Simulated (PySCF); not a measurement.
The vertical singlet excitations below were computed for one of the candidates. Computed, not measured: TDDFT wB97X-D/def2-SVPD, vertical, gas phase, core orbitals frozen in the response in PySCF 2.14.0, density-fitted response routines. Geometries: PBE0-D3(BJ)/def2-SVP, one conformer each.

| state | E (eV) | f |
| --- | --- | --- |
| S1 | 3.51 | 0.0001 |
| S2 | 5.18 | 0.307 |
| S3 | 6.22 | 0.058 |
| S4 | 6.31 | 0.030 |
| S5 | 6.53 | 0.048 |
| S6 | 6.65 | 0.046 |

Question: Which structure fits? All have the formula C6H9NS.
A. `CC(C)C1=CSC=N1`
B. `CN(C)c1cccs1`
C. `C[C@@H](S)[C@@H]1C[C@H]1C#N`
D. `CC#CCN(C)C=S`

Answer: D. Its S1, at 3.51 eV, is the lowest among the candidates; the nearest of the others has S1 at 4.90 eV. S1 is HOMO→LUMO (98%). S1 has the pattern of n→π* at C=S. At the same level the other candidates give, for their lowest levels:
- `CN(C)c1cccs1`: 4.90 eV (f 0.197); 5.12 eV (f 0.003); 5.51 eV (f 0.022); 5.99 eV (f 0.005); 6.26 eV (f 0.005); T1 3.41 eV; HOMO -7.10, LUMO 1.80 eV
- `CC(C)c1cscn1`: 5.53 eV (f 0.000); 5.61 eV (f 0.081); 6.14 eV (f 0.002); 6.47 eV (f 0.036); 7.06 eV (f 0.000); HOMO -8.84, LUMO 0.97 eV
- `C[C@@H](S)[C@@H]1C[C@H]1C#N`: 5.63 eV (f 0.002); 6.48 eV (f 0.046); 7.08 eV (f 0.010); 7.22 eV (f 0.006); 7.56 eV (f 0.113); HOMO -9.08, LUMO 1.69 eV

Shape of the structure used: `[CH3:1][C:2]#[C:3][CH2:4][N:5]([CH3:6])[CH:7]=[S:8]`: C3–C4–N5–C6 62°, C4–N5–C7–S8 -1°.
Triplets come from the Tamm–Dancoff approximation.

Time and hardware: 4 timed runs behind this (TDDFT wB97X-D/def2-SVPD; inputs of 17 atoms) took 80 s to 2.7 min of wall time each, on one thread of Arm Neoverse V1 (where recorded). Some hosts were shared with other jobs.
